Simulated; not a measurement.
**Nudged elastic band run: Cl3FGeH4Si**

input.yaml

```yaml
crystal:
  periodic: [false, false, false]
  atoms:
    - { symbol: Ge, position_ang: [0.778852, -0.087364, -0.332637] }
    - { symbol: F, position_ang: [1.0018, 0.124771, 1.356935] }
    - { symbol: Cl, position_ang: [2.682228, 0.031614, -1.253619] }
    - { symbol: Cl, position_ang: [-0.489595, 1.462733, -1.025337] }
    - { symbol: Cl, position_ang: [-0.097532, -1.988915, -0.644844] }
    - { symbol: Si, position_ang: [-3.271807, 0.091903, 1.481773] }
    - { symbol: H, position_ang: [-3.359736, -0.48606, 0.108015] }
    - { symbol: H, position_ang: [-4.138599, -0.695968, 2.407834] }
    - { symbol: H, position_ang: [-3.732022, 1.511593, 1.45614] }
    - { symbol: H, position_ang: [-1.858488, 0.035694, 1.958042] }
basis:
  gaussian: { orbitals: def2-SVP }
hamiltonian:
  xc: pbe0
neb:
  order_check: false
  images: 7
  f_tol: 0.05
  max_iterations: 60
  final_atoms:
    - { symbol: Ge, position_ang: [-0.66316758, -0.2428337, -0.44616187] }
    - { symbol: F, position_ang: [-0.51438676, 1.2042963, 2.31065468] }
    - { symbol: Cl, position_ang: [1.1318442, -0.71064688, 0.72946322] }
    - { symbol: Cl, position_ang: [-0.21600698, 1.58221224, -1.48515027] }
    - { symbol: Cl, position_ang: [-0.73697111, -1.80741518, -1.92328684] }
    - { symbol: Si, position_ang: [-2.64888894, -0.16624111, 0.88460991] }
    - { symbol: H, position_ang: [-3.69857228, -0.77167399, 0.01351333] }
    - { symbol: H, position_ang: [-2.41542895, -1.01855032, 2.08059268] }
    - { symbol: H, position_ang: [-2.96708065, 1.24785787, 1.20047898] }
    - { symbol: H, position_ang: [0.24376006, 0.68299577, 2.1475882] }
  initial_path:
    images:
      - { positions_ang: [[0.778852, -0.087364, -0.332637], [1.0018, 0.124771, 1.356935], [2.682228, 0.031614, -1.253619], [-0.489595, 1.462733, -1.025337], [-0.097532, -1.988915, -0.644844], [-3.271807, 0.091903, 1.481773], [-3.359736, -0.48606, 0.108015], [-4.138599, -0.695968, 2.407834], [-3.732022, 1.511593, 1.45614], [-1.858488, 0.035694, 1.958042]] }
      - { positions_ang: [[0.58392355, -0.06616199, -0.24996323], [0.75192383, 0.09783745, 1.52469151], [2.53454117, 0.02244642, -1.1263411], [-0.63010771, 1.54690095, -0.95826165], [-0.33404141, -1.94754064, -0.66415311], [-3.07294842, 0.06890315, 1.31756072], [-3.33570832, -0.59453692, 0.08328312], [-3.73505675, -0.62839051, 2.36104366], [-3.55600167, 1.47037318, 1.26914931], [-1.69142326, 0.03016991, 1.95529276]] }
      - { positions_ang: [[0.3889951, -0.04495998, -0.16728947], [0.50204767, 0.07090389, 1.69244803], [2.38685433, 0.01327885, -0.9990632], [-0.77062042, 1.63106891, -0.8911863], [-0.57055082, -1.90616628, -0.68346223], [-2.87408985, 0.0459033, 1.15334843], [-3.31168065, -0.70301384, 0.05855124], [-3.33151451, -0.56081302, 2.31425333], [-3.37998134, 1.42915336, 1.08215862], [-1.52435852, 0.02464581, 1.95254353]] }
      - { positions_ang: [[0.19406664, -0.02375797, -0.0846157], [0.2521715, 0.04397034, 1.86020454], [2.2391675, 0.00411127, -0.87178529], [-0.91113312, 1.71523686, -0.82411094], [-0.80706024, -1.86479192, -0.70277134], [-2.67523127, 0.02290345, 0.98913615], [-3.28765297, -0.81149077, 0.03381936], [-2.92797226, -0.49323553, 2.26746299], [-3.20396101, 1.38793354, 0.89516793], [-1.35729377, 0.01912172, 1.94979429]] }
      - { positions_ang: [[-0.00086181, -0.00255596, -0.00194193], [0.00229534, 0.01703679, 2.02796106], [2.09148066, -0.00505631, -0.74450739], [-1.05164583, 1.79940481, -0.75703559], [-1.04356965, -1.82341756, -0.72208045], [-2.47637269, -9.64e-05, 0.82492387], [-3.26362529, -0.91996769, 0.00908748], [-2.52443001, -0.42565804, 2.22067266], [-3.02794068, 1.34671372, 0.70817724], [-1.19022903, 0.01359763, 1.94704505]] }
      - { positions_ang: [[-0.16643825, -0.06262539, -0.11299692], [-0.12687519, 0.31385167, 2.09863446], [1.85157155, -0.18145395, -0.37601474], [-0.84273612, 1.74510667, -0.93906426], [-0.96692001, -1.81941696, -1.02238205], [-2.51950176, -0.04163258, 0.83984538], [-3.37236204, -0.88289426, 0.01019395], [-2.49717974, -0.57388111, 2.18565266], [-3.01272568, 1.32199976, 0.83125268], [-0.83173176, 0.18094716, 1.99718084]] }
      - { positions_ang: [[-0.3320147, -0.12269483, -0.2240519], [-0.25604571, 0.61066654, 2.16930787], [1.61166243, -0.35785159, -0.00752208], [-0.63382641, 1.69080853, -1.12109293], [-0.89027038, -1.81541637, -1.32268365], [-2.56263082, -0.08316876, 0.85476689], [-3.48109879, -0.84582084, 0.01130041], [-2.46992948, -0.72210418, 2.15063267], [-2.99751067, 1.29728579, 0.95432811], [-0.47323449, 0.3482967, 2.04731663]] }
      - { positions_ang: [[-0.49759114, -0.18276426, -0.33510689], [-0.38521624, 0.90748142, 2.23998127], [1.37175331, -0.53424924, 0.36097057], [-0.42491669, 1.63651038, -1.3031216], [-0.81362075, -1.81141577, -1.62298525], [-2.60575988, -0.12470493, 0.8696884], [-3.58983553, -0.80874741, 0.01240687], [-2.44267921, -0.87032725, 2.11561267], [-2.98229566, 1.27257183, 1.07740354], [-0.11473722, 0.51564624, 2.09745241]] }
      - { positions_ang: [[-0.66316758, -0.2428337, -0.44616187], [-0.51438676, 1.2042963, 2.31065468], [1.1318442, -0.71064688, 0.72946322], [-0.21600698, 1.58221224, -1.48515027], [-0.73697111, -1.80741518, -1.92328684], [-2.64888894, -0.16624111, 0.88460991], [-3.69857228, -0.77167399, 0.01351333], [-2.41542895, -1.01855032, 2.08059268], [-2.96708065, 1.24785787, 1.20047898], [0.24376006, 0.68299577, 2.1475882]] }
```

Run as:

```bash
$ dft run input.yaml --threads 4 --pin off --max-ram 5120MiB --backend cpu --events-out ev --progress --plain --runs-dir out
```

Output, in part (warnings, iteration lines, the closing report on the highest movable image, with atoms numbered from 0):

```
NEB end point (image 0): max|allowed force component| = 2.346e-2 eV/Å (the criterion of neb.relax_end_points is 1.000e-2)
NEB end point (image 8): max|allowed force component| = 6.170e-3 eV/Å (the criterion of neb.relax_end_points is 1.000e-2)
NEB iter   1: max|band force component| = 4.096e2 eV/Å  barrier→ = 64.0696 eV  barrier← = 64.0468 eV  Δτ_max = 0.1989 Å  (242 SCF iters)
NEB iter   2: max|band force component| = 8.907e1 eV/Å  barrier→ = 13.2770 eV  barrier← = 13.2543 eV  Δτ_max = 0.2000 Å  (221 SCF iters)
NEB iter   3: max|band force component| = 5.630e1 eV/Å  barrier→ = 8.3286 eV  barrier← = 8.3059 eV  Δτ_max = 0.2000 Å  (211 SCF iters)
NEB iter   4: max|band force component| = 2.939e1 eV/Å  barrier→ = 3.9729 eV  barrier← = 3.9502 eV  Δτ_max = 0.1988 Å  (209 SCF iters)
NEB iter   5: max|band force component| = 1.583e1 eV/Å  barrier→ = 2.6707 eV  barrier← = 2.6480 eV  Δτ_max = 0.1984 Å  (204 SCF iters)
NEB iter   6: max|band force component| = 1.373e1 eV/Å  barrier→ = 2.8750 eV  barrier← = 2.8523 eV  Δτ_max = 0.0994 Å  (203 SCF iters)
NEB iter   7: max|band force component| = 5.073e0 eV/Å  barrier→ = 2.8841 eV  barrier← = 2.8614 eV  Δτ_max = 0.1897 Å  (202 SCF iters)
NEB iter   8: max|band force component| = 6.174e0 eV/Å  barrier→ = 2.7480 eV  barrier← = 2.7253 eV  Δτ_max = 0.1008 Å  (204 SCF iters)
NEB iter   9: max|band force component| = 2.498e0 eV/Å  barrier→ = 2.6274 eV  barrier← = 2.6047 eV  Δτ_max = 0.2000 Å  (201 SCF iters)
NEB iter  10: max|band force component| = 2.206e0 eV/Å  barrier→ = 2.3248 eV  barrier← = 2.3021 eV  Δτ_max = 0.2000 Å  (205 SCF iters)
NEB iter  11: max|band force component| = 8.039e-1 eV/Å  barrier→ = 2.0133 eV  barrier← = 1.9905 eV  Δτ_max = 0.1909 Å  (198 SCF iters)
NEB iter  12: max|band force component| = 1.153e0 eV/Å  barrier→ = 1.9303 eV  barrier← = 1.9075 eV  Δτ_max = 0.0996 Å  (202 SCF iters)
NEB iter  13: max|band force component| = 1.619e0 eV/Å  barrier→ = 1.8728 eV  barrier← = 1.8500 eV  Δτ_max = 0.0497 Å  (201 SCF iters)
NEB iter  14: max|band force component| = 1.304e0 eV/Å  barrier→ = 1.8710 eV  barrier← = 1.8483 eV  Δτ_max = 0.0502 Å  (199 SCF iters)
NEB iter  15: max|band force component| = 5.949e-1 eV/Å  barrier→ = 1.8421 eV  barrier← = 1.8194 eV  Δτ_max = 0.0996 Å  (196 SCF iters)
NEB iter  16: max|band force component| = 1.104e0 eV/Å  barrier→ = 1.7875 eV  barrier← = 1.7648 eV  CI = image 3  Δτ_max = 0.1905 Å  (200 SCF iters)
NEB iter  17: max|band force component| = 9.020e-1 eV/Å  barrier→ = 2.2662 eV  barrier← = 2.2435 eV  CI = image 3  Δτ_max = 0.1967 Å  (209 SCF iters)
NEB iter  18: max|band force component| = 6.902e-1 eV/Å  barrier→ = 2.3722 eV  barrier← = 2.3495 eV  CI = image 3  Δτ_max = 0.1961 Å  (199 SCF iters)
NEB iter  19: max|band force component| = 2.226e0 eV/Å  barrier→ = 2.3395 eV  barrier← = 2.3168 eV  CI = image 3  Δτ_max = 0.0997 Å  (196 SCF iters)
NEB iter  20: max|band force component| = 6.374e-1 eV/Å  barrier→ = 2.3199 eV  barrier← = 2.2971 eV  CI = image 3  Δτ_max = 0.1648 Å  (198 SCF iters)
NEB iter  21: max|band force component| = 3.601e-1 eV/Å  barrier→ = 2.3100 eV  barrier← = 2.2873 eV  CI = image 3  Δτ_max = 0.1760 Å  (199 SCF iters)
NEB iter  22: max|band force component| = 4.521e-1 eV/Å  barrier→ = 2.3018 eV  barrier← = 2.2791 eV  CI = image 3  Δτ_max = 0.0879 Å  (201 SCF iters)
NEB iter  23: max|band force component| = 1.672e-1 eV/Å  barrier→ = 2.2984 eV  barrier← = 2.2757 eV  CI = image 3  Δτ_max = 0.1735 Å  (201 SCF iters)
NEB iter  24: max|band force component| = 2.109e-1 eV/Å  barrier→ = 2.2967 eV  barrier← = 2.2740 eV  CI = image 3  Δτ_max = 0.0864 Å  (200 SCF iters)
NEB iter  25: max|band force component| = 1.605e-1 eV/Å  barrier→ = 2.2956 eV  barrier← = 2.2729 eV  CI = image 3  Δτ_max = 0.0877 Å  (202 SCF iters)
NEB iter  26: max|band force component| = 1.171e-1 eV/Å  barrier→ = 2.2946 eV  barrier← = 2.2719 eV  CI = image 3  Δτ_max = 0.0870 Å  (197 SCF iters)
NEB iter  27: max|band force component| = 1.231e-1 eV/Å  barrier→ = 2.2935 eV  barrier← = 2.2707 eV  CI = image 3  Δτ_max = 0.1730 Å  (197 SCF iters)
NEB iter  28: max|band force component| = 1.129e-1 eV/Å  barrier→ = 2.2920 eV  barrier← = 2.2693 eV  CI = image 3  Δτ_max = 0.1713 Å  (196 SCF iters)
NEB iter  29: max|band force component| = 1.597e-1 eV/Å  barrier→ = 2.2904 eV  barrier← = 2.2677 eV  CI = image 3  Δτ_max = 0.0859 Å  (193 SCF iters)
NEB iter  30: max|band force component| = 1.575e-1 eV/Å  barrier→ = 2.2885 eV  barrier← = 2.2657 eV  CI = image 3  Δτ_max = 0.0866 Å  (196 SCF iters)
NEB iter  31: max|band force component| = 1.192e-1 eV/Å  barrier→ = 2.2861 eV  barrier← = 2.2634 eV  CI = image 3  Δτ_max = 0.0866 Å  (195 SCF iters)
NEB iter  32: max|band force component| = 7.921e-2 eV/Å  barrier→ = 2.2835 eV  barrier← = 2.2607 eV  CI = image 3  Δτ_max = 0.1712 Å  (194 SCF iters)
NEB iter  33: max|band force component| = 1.322e-1 eV/Å  barrier→ = 2.2805 eV  barrier← = 2.2578 eV  CI = image 3  Δτ_max = 0.0861 Å  (191 SCF iters)
NEB iter  34: max|band force component| = 1.017e-1 eV/Å  barrier→ = 2.2771 eV  barrier← = 2.2543 eV  CI = image 3  Δτ_max = 0.0860 Å  (193 SCF iters)
NEB iter  35: max|band force component| = 1.398e-1 eV/Å  barrier→ = 2.2732 eV  barrier← = 2.2505 eV  CI = image 3  Δτ_max = 0.0435 Å  (197 SCF iters)
NEB iter  36: max|band force component| = 7.525e-2 eV/Å  barrier→ = 2.2697 eV  barrier← = 2.2470 eV  CI = image 3  Δτ_max = 0.0435 Å  (201 SCF iters)
NEB iter  37: max|band force component| = 5.420e-2 eV/Å  barrier→ = 2.2670 eV  barrier← = 2.2443 eV  CI = image 3  Δτ_max = 0.0435 Å  (195 SCF iters)
NEB iter  38: max|band force component| = 5.183e-2 eV/Å  barrier→ = 2.2644 eV  barrier← = 2.2416 eV  CI = image 3  Δτ_max = 0.0435 Å  (197 SCF iters)
NEB iter  39: max|band force component| = 5.284e-2 eV/Å  barrier→ = 2.2618 eV  barrier← = 2.2390 eV  CI = image 3  Δτ_max = 0.0435 Å  (196 SCF iters)
NEB iter  40: max|band force component| = 5.078e-2 eV/Å  barrier→ = 2.2593 eV  barrier← = 2.2366 eV  CI = image 3  Δτ_max = 0.0435 Å  (194 SCF iters)
NEB iter  41: max|band force component| = 4.825e-2 eV/Å  barrier→ = 2.2570 eV  barrier← = 2.2343 eV  CI = image 3  Δτ_max = 0.0000 Å  (385 SCF iters)
Total energy: -104698.60400747 eV, -3847.6027300118 hartree
Atom 0 at    -0.172913    -0.056337    -0.071252 Å, force    -0.002418     0.002411     0.012886 eV/Å
Atom 1 at     0.063434     1.258525     1.375682 Å, force     0.032990     0.048487    -0.005609 eV/Å
Atom 2 at     1.862431    -0.671203     0.174327 Å, force    -0.010251    -0.005259     0.010514 eV/Å
Atom 3 at    -0.447831     1.357830    -1.642397 Å, force     0.005365     0.000456    -0.000643 eV/Å
Atom 4 at    -1.003518    -1.933788    -0.834903 Å, force    -0.007039    -0.006549    -0.014233 eV/Å
Atom 5 at    -2.614754    -0.106686     1.213031 Å, force     0.005017    -0.001697     0.002925 eV/Å
Atom 6 at    -3.329977    -0.004074    -0.084650 Å, force    -0.000412     0.002182     0.003512 eV/Å
Atom 7 at    -2.651174    -1.462966     1.817826 Å, force     0.003868     0.001053    -0.001882 eV/Å
Atom 8 at    -3.146958     0.915948     2.170114 Å, force     0.003541    -0.004015     0.002898 eV/Å
Atom 9 at    -1.043639     0.702754     1.394524 Å, force    -0.030660    -0.037070    -0.010367 eV/Å
Dipole moment:    -0.432000    -0.031605     0.228284 e Å
```

The forces met the threshold. Neighbouring images differ by up to 2.0 eV, so the band resolves the path poorly. A vibrational analysis at the climbing image gives one clearly imaginary mode, 1172i cm⁻¹: a first-order saddle point. The orbitals stay closed-shell, which can raise the energy where a bond breaks towards radicals; this wasn't checked here.

Final band (atoms are numbered from 1 in the order of the input):

```json
{"image": "0", "path coordinate (Å)": "0.00", "energy (kcal/mol)": "0.0", "Ge1–F2 (Å)": "1.72", "Si6–H10 (Å)": "1.49", "Ge1–Si6 (Å)": "4.44"}
{"image": "1", "path coordinate (Å)": "1.70", "energy (kcal/mol)": "0.0", "Ge1–F2 (Å)": "1.72", "Si6–H10 (Å)": "1.49", "Ge1–Si6 (Å)": "4.45"}
{"image": "2", "path coordinate (Å)": "3.41", "energy (kcal/mol)": "5.5", "Ge1–F2 (Å)": "1.72", "Si6–H10 (Å)": "1.48", "Ge1–Si6 (Å)": "3.80"}
{"image": "3", "path coordinate (Å)": "5.11", "energy (kcal/mol)": "52.0", "Ge1–F2 (Å)": "1.97", "Si6–H10 (Å)": "1.78", "Ge1–Si6 (Å)": "2.76"}
{"image": "4", "path coordinate (Å)": "6.21", "energy (kcal/mol)": "16.7", "Ge1–F2 (Å)": "2.54", "Si6–H10 (Å)": "2.31", "Ge1–Si6 (Å)": "2.43"}
{"image": "5", "path coordinate (Å)": "7.30", "energy (kcal/mol)": "7.5", "Ge1–F2 (Å)": "2.97", "Si6–H10 (Å)": "2.95", "Ge1–Si6 (Å)": "2.38"}
{"image": "6", "path coordinate (Å)": "8.40", "energy (kcal/mol)": "5.8", "Ge1–F2 (Å)": "3.20", "Si6–H10 (Å)": "3.18", "Ge1–Si6 (Å)": "2.39"}
{"image": "7", "path coordinate (Å)": "9.49", "energy (kcal/mol)": "4.8", "Ge1–F2 (Å)": "3.16", "Si6–H10 (Å)": "3.55", "Ge1–Si6 (Å)": "2.39"}
{"image": "8", "path coordinate (Å)": "10.58", "energy (kcal/mol)": "0.5", "Ge1–F2 (Å)": "3.12", "Si6–H10 (Å)": "3.27", "Ge1–Si6 (Å)": "2.39"}
```

Run time: 16 min on 4 threads of Arm Neoverse V1 (shared host), peak memory 0.47 GiB.
